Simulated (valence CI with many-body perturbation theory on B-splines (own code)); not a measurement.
# Hs27+: electric-dipole lines

Computed by relativistic CI+MBPT: three valence electrons over a frozen Dirac-Fock core [Xe] 4f14 5d10, radial functions for each j: 8 s, 8 p, 9 d, 9 f, 6 g, 3 h, 2 i, with the one-electron correlation potential Σ1, the two-electron term Σ2, the three-electron term Σ3, Breit, model QED; selected CI, second order for the rest (own B-spline code, finite nucleus).

No measured spectrum was set against this ion. As an estimate, large intervals hold to a few tenths of a per cent, small ones and those within an open d or f shell to about a per cent. Core correlation moves these levels by up to 10000 cm⁻¹, and in measured spectra 5 to 20 % of such shifts remained as error; rates that hang on mixing are uncertain with them. The start configuration was taken from a lighter ion of the sequence.

Lines 1 to 50 of 229 in falling wavelength, among levels below 185260 cm⁻¹, chosen from the strongest by gf and those to the six lowest levels. Wavelengths and rates use the calculated energies. Electric multipoles are in the length gauge, E1 and E2 with the static RPA response of the core. Weak lines are less certain than strong ones. Lines between different terms over intervals too small for the method are left out, as are lines whose strength nearly cancels. Where a level lies close to another of its J and parity, the split of strength between their lines is uncertain. The highest levels of a list are the least certain.

Levels are named by their leading jj configuration (3d3/2^4 stands for four electrons in 3d with j = 3/2), which in mixed levels can hold well under half, so a name can repeat and another be missing. Letters in brackets count levels of one name in rising energy.

```
λ vac (Å)                        Upper                        Lower   A (s⁻¹)  S (a.u.)
    23400       (5f5/2 5f7/2 6s) J=1/2    (5f5/2 5f7/2^2) J=3/2 [a]  4.10e+01  5.19e-04
    18440           (5f5/2^2 6s) J=5/2              (5f5/2^3) J=5/2  5.09e+00  9.46e-05
    15890  (5f5/2 5f7/2 6s) J=11/2 [b]   (5f5/2 5f7/2^2) J=13/2 [a]  1.10e+01  2.62e-04
    13600    (5f5/2^2 5f7/2) J=9/2 [b]   (5f5/2 5f7/2 6s) J=9/2 [b]  1.72e+01  2.14e-04
    13380    (5f5/2^2 5f7/2) J=5/2 [b]   (5f5/2 5f7/2 6s) J=7/2 [a]  4.26e+01  3.02e-04
    12540          (5f7/2^2 6s) J=11/2   (5f5/2 5f7/2^2) J=13/2 [b]  1.22e+02  1.43e-03
     9395   (5f5/2^2 5f7/2) J=11/2 [b]   (5f5/2 5f7/2 6s) J=9/2 [a]  1.27e+02  6.22e-04
     9117   (5f5/2 5f7/2 6s) J=7/2 [a]    (5f5/2^2 5f7/2) J=7/2 [a]  5.92e+01  1.77e-04
     8914           (5f7/2^2 6s) J=5/2    (5f5/2 5f7/2^2) J=5/2 [b]  1.17e+02  2.46e-04
     8496      (5f5/2 5f7/2 6s) J=13/2   (5f5/2^2 5f7/2) J=11/2 [b]  3.39e+02  1.44e-03
     7777           (5f5/2^2 6s) J=3/2              (5f5/2^3) J=3/2  3.54e+02  3.29e-04
     7680    (5f5/2 5f7/2^2) J=5/2 [a]   (5f5/2 5f7/2 6s) J=3/2 [b]  8.87e+01  1.19e-04
     7530   (5f5/2 5f7/2 6s) J=7/2 [a]    (5f5/2^2 5f7/2) J=5/2 [a]  8.69e+01  1.46e-04
     7273   (5f5/2^2 5f7/2) J=11/2 [b]  (5f5/2 5f7/2 6s) J=11/2 [a]  1.11e+02  2.52e-04
     7153    (5f5/2 5f7/2^2) J=7/2 [b]   (5f5/2 5f7/2 6s) J=5/2 [b]  1.16e+02  1.68e-04
     7013    (5f5/2 5f7/2^2) J=9/2 [c]           (5f7/2^2 6s) J=7/2  1.11e+03  1.90e-03
     6787              (5f7/2^3) J=3/2           (5f7/2^2 6s) J=3/2  1.28e+03  7.93e-04
     6659   (5f5/2^2 5f7/2) J=11/2 [a]           (5f5/2^2 6s) J=9/2  3.95e+00  6.90e-06
     6179              (5f5/2^3) J=5/2           (5f5/2^2 6s) J=7/2  7.40e-02  5.17e-08
     6158          (5f7/2^2 6s) J=11/2    (5f5/2 5f7/2^2) J=9/2 [b]  9.60e+01  1.33e-04
     5960    (5f5/2 5f7/2^2) J=3/2 [b]       (5f5/2 5f7/2 6s) J=1/2  4.44e+02  1.86e-04
     5840           (5f7/2^2 6s) J=9/2    (5f5/2 5f7/2^2) J=7/2 [b]  2.05e+02  2.02e-04
     5637   (5f5/2 5f7/2 6s) J=5/2 [a]           (5f5/2 6s^2) J=5/2  2.71e+02  1.44e-04
     5426   (5f5/2 5f7/2 6s) J=3/2 [a]    (5f5/2^2 5f7/2) J=5/2 [b]  9.61e+02  3.03e-04
     5421   (5f5/2 5f7/2 6s) J=5/2 [b]    (5f5/2^2 5f7/2) J=5/2 [b]  6.94e+02  3.28e-04
     5372   (5f5/2 5f7/2 6s) J=3/2 [a]    (5f5/2^2 5f7/2) J=3/2 [b]  5.25e+02  1.61e-04
     5367   (5f5/2 5f7/2 6s) J=5/2 [b]    (5f5/2^2 5f7/2) J=3/2 [b]  4.79e+02  2.19e-04
     5362          (5f7/2^2 6s) J=13/2   (5f5/2 5f7/2^2) J=11/2 [a]  3.02e+02  3.22e-04
     5265        (5f5/2 5f7/2^2) J=1/2   (5f5/2 5f7/2 6s) J=3/2 [b]  8.93e+02  1.29e-04
     5132           (5f5/2^2 6s) J=5/2              (5f5/2^3) J=3/2  2.66e+03  1.06e-03
     5051   (5f5/2 5f7/2 6s) J=5/2 [a]    (5f5/2^2 5f7/2) J=7/2 [a]  1.48e+03  5.66e-04
     4956    (5f5/2^2 5f7/2) J=9/2 [b]  (5f5/2 5f7/2 6s) J=11/2 [a]  5.27e+02  3.17e-04
     4888           (5f7/2^2 6s) J=3/2    (5f5/2 5f7/2^2) J=5/2 [b]  8.98e+02  2.07e-04
     4815  (5f5/2 5f7/2 6s) J=11/2 [b]   (5f5/2^2 5f7/2) J=11/2 [b]  2.23e+03  1.47e-03
     4798           (5f7/2^2 6s) J=9/2    (5f5/2 5f7/2^2) J=7/2 [a]  5.02e+02  2.74e-04
     4753   (5f5/2 5f7/2 6s) J=7/2 [b]           (5f5/2 6s^2) J=5/2  1.79e+02  7.57e-05
     4745   (5f5/2 5f7/2 6s) J=7/2 [a]    (5f5/2^2 5f7/2) J=9/2 [a]  2.28e+02  9.60e-05
     4716      (5f5/2 5f7/2 6s) J=13/2       (5f5/2^2 5f7/2) J=15/2  1.74e+02  1.26e-04
     4620   (5f5/2 5f7/2 6s) J=5/2 [a]    (5f5/2^2 5f7/2) J=3/2 [a]  3.54e+02  1.03e-04
     4575           (5f5/2^2 6s) J=7/2              (5f5/2^3) J=9/2  1.63e+02  6.17e-05
     4500    (5f5/2 5f7/2^2) J=9/2 [b]  (5f5/2 5f7/2 6s) J=11/2 [b]  1.55e+02  6.95e-05
     4495           (5f7/2^2 6s) J=9/2    (5f5/2 5f7/2^2) J=9/2 [a]  9.85e+02  4.42e-04
     4330   (5f5/2 5f7/2 6s) J=7/2 [b]    (5f5/2^2 5f7/2) J=7/2 [a]  2.87e+02  9.20e-05
     4192    (5f5/2^2 5f7/2) J=5/2 [a]           (5f5/2^2 6s) J=5/2  1.24e+03  2.70e-04
     4172    (5f5/2 5f7/2^2) J=7/2 [c]           (5f7/2^2 6s) J=9/2  1.89e+03  5.42e-04
     4032    (5f5/2 5f7/2^2) J=9/2 [c]           (5f7/2^2 6s) J=9/2  1.65e+03  5.34e-04
     3935   (5f5/2 5f7/2 6s) J=7/2 [b]    (5f5/2^2 5f7/2) J=5/2 [a]  7.54e+02  1.81e-04
     3735   (5f5/2 5f7/2^2) J=11/2 [b]  (5f5/2 5f7/2 6s) J=11/2 [b]  6.26e+02  1.93e-04
     3724           (5f7/2^2 6s) J=5/2    (5f5/2^2 5f7/2) J=7/2 [c]  6.27e+02  9.59e-05
     3683    (5f5/2 5f7/2^2) J=9/2 [a]   (5f5/2 5f7/2 6s) J=9/2 [b]  2.05e+02  5.06e-05
```

Time and hardware: a run of the calculation behind this took 2.9 min on one thread of Intel Xeon Platinum 8488C (Sapphire Rapids). The host was shared, so the time is rough.
